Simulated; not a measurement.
System: C$_{5}$H$_{9}$O (charge 0, doublet). It need not be the lowest isomer of its formula. 
Geometry from a B3LYP-D3(BJ)/def2-TZVP optimisation:
SMILES: C(C=O)CC[CH2]
```xyz
15

C     -2.8728    -0.2497    -0.4625
C     -1.4850    -0.6109    -0.8441
C     -0.4187     0.0299     0.0453
C      0.9950    -0.3366    -0.3787
C      2.0859     0.2788     0.4537
O      1.9095     1.0177     1.3873
H     -3.7161    -0.8160    -0.8328
H     -3.0749     0.6498     0.1036
H     -1.3690    -1.7022    -0.8379
H     -1.2956    -0.3179    -1.8910
H     -0.5750    -0.2703     1.0835
H     -0.5300     1.1167     0.0280
H      1.1519    -1.4233    -0.3577
H      1.1889    -0.0494    -1.4209
H      3.1171     0.0017     0.1447
```
Charge 0, spin multiplicity 2.

Total electronic energies in hartree. Valence correlation only, unless marked. Open shells are spin-unrestricted. No spin-orbit coupling. No relativistic terms. CBS marks a two-point X^-3 extrapolation of the correlation energy; Hartree-Fock from the larger set. [CCSD(T)-MP2]/basis is that difference in the basis named.

```csv
level,program,energy (Eh)
HF/6-31G*,unnamed code,-269.38839
HF/cc-pVQZ,unnamed code,-269.50502
PBE-D4/def2-TZVPD,unnamed code + dftd4,-270.86066
BLYP/def2-TZVPD,unnamed code,-271.08557
revPBE-D4/def2-TZVPD,unnamed code + dftd4,-271.15600
B3LYP/def2-TZVPD,unnamed code,-271.21284
PBE0/def2-TZVP,unnamed code,-270.87978
PBE0/def2-QZVPP,unnamed code,[?]
r2SCANh-D4/def2-TZVPD,unnamed code + dftd4,-271.03683
HSE06-D4/def2-TZVPD,unnamed code + dftd4,-270.87310
CAM-B3LYP-D4/def2-TZVPD,unnamed code + dftd4,-271.07316
LC-wPBE-D3(BJ)/def2-TZVPD,unnamed code + dftd3,[?]
B2GP-PLYP-D3(BJ)/def2-TZVPD,unnamed code + dftd3,-270.91388
B2GP-PLYP/def2-TZVPD,unnamed code,-270.90810
MP2/6-31G*,unnamed code,-270.18423
MP2/cc-pVDZ,unnamed code,-270.26237
"RI-MP2/CBS(cc-pVTZ,cc-pVQZ)",unnamed code,-270.6749
CCSD/STO-3G,unnamed code,-266.42264
CCSD/cc-pVTZ,unnamed code,-270.58822
CCSD(T)/STO-3G,unnamed code,-266.42679
CCSD(T)/6-31G,unnamed code,-269.89435
CCSD(T)/cc-pVTZ,unnamed code,-270.63346
"RI-MP2/CBS(cc-pVTZ,cc-pVQZ)+[CCSD(T)-MP2]/cc-pVTZ",unnamed code,-270.7718
```

Problem. Some entries are withheld; supply them.

Solution. 
- PBE0/def2-QZVPP, energy (Eh): -270.89773
- LC-wPBE-D3(BJ)/def2-TZVPD, energy (Eh): -271.04383
